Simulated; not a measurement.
Harmonic frequencies (cm⁻¹) at PBE0-D4/def2-TZVP from the program: 244, 253, 517, 565, 633, 824, 984, 1142, 1334, 2173, 2653, 3876.

Each molecule was computed in one conformer, which needn't be the lowest.

**Question.** Which molecule is it?
A. `OB[TeH]`
B. `[AlH2][CH2][GaH2]`
C. `O[SiH]1OCO1`
D. `[F][In]1[CH2][CH2]1`

**Answer.** A.

Wall-clock times of runs on species here: PBE0-D4/def2-TZVP vibrational analysis (4 runs), 72 s to 5.3 min each. They ran on 2 threads of various Arm Neoverse and Intel Xeon processors. Shared hosts; development build.
